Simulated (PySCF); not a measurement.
Species: C5H8O2.
Geometry (GFN2-xTB, Å), atoms numbered from 1 in this order:
```
atom  x, y, z in Å
C1     2.7704    0.0492    0.0618
O2     1.4964   -0.5149    0.3383
C3     0.4356    0.1881   -0.0944
O4     0.5282    1.2349   -0.6833
C5    -0.8302   -0.4985    0.2527
C6    -1.9837   -0.3668   -0.7119
C7    -2.0253    0.3633    0.5808
H8     2.8610    1.0311    0.5312
H9     3.5034   -0.6397    0.4732
H10    2.9093    0.1612   -1.0156
H11   -0.6927   -1.4300    0.7834
H12   -2.6180   -1.2283   -0.8507
H13   -1.8004    0.2076   -1.6070
H14   -2.6889    0.0199    1.3591
H15   -1.8697    1.4309    0.5604
```

NICS is the negative of the GIAO shielding at a point without a nucleus: at the ring centre (0) and 1 Å above and below it (1); zz is the component along the ring normal. Level: GIAO PBE0/pcSseg-1 (PySCF, non-relativistic, gas phase) on the GFN2-xTB geometry, one conformer.

Ring bond lengths (Å), with Mayer bond orders in brackets: C5–C6 1.509 (0.93), C6–C7 1.485 (0.99), C7–C5 1.510 (0.93).

Question: Give the NICS values of each ring in ppm.

Answer: 
```json
{"ring": "C5–C6–C7", "type": "3-membered carbocycle; formal bonds all single", "NICS(0)": "-44.7", "NICS(1), two faces": "-8.2 / -8.9", "NICS(1)zz, two faces": "-23.7 / -24.8", "rms pucker (Å)": "0.00", "centre to ring atoms, mean (Å)": "0.87"}
```

Question: What do they say, and how far can they be read as aromaticity?

Answer: 
- C5–C6–C7: mean NICS(1)zz -24.3 ppm, shielded. C5, C6, C7 have four or more neighbours, and the NICS criterion for π rings isn't applied. NICS(0) lies 36 ppm below the mean NICS(1).

Question: What are the shieldings of the ring atoms and their hydrogens in the same run (means over atoms taken as equivalent)?

Answer: 
```json
{"atoms": "C5", "environment": "sp3 carbon next to a carbonyl", "σ isotropic (ppm)": "171.4"}
{"atoms": "C6 (×2)", "environment": "three-membered-ring carbon", "σ isotropic (ppm)": "175.9"}
{"atoms": "H11", "environment": "methine hydrogen", "σ isotropic (ppm)": "30.10"}
{"atoms": "H12 (×2)", "environment": "methylene hydrogen", "σ isotropic (ppm)": "30.93"}
{"atoms": "H13 (×2)", "environment": "methylene hydrogen", "σ isotropic (ppm)": "30.76"}
```

Hardware: one thread of an Arm Neoverse V2, no GPU (shared host). Cost: 14 s of wall time. This is the whole shielding run at PBE0/pcSseg-1, SCF included.
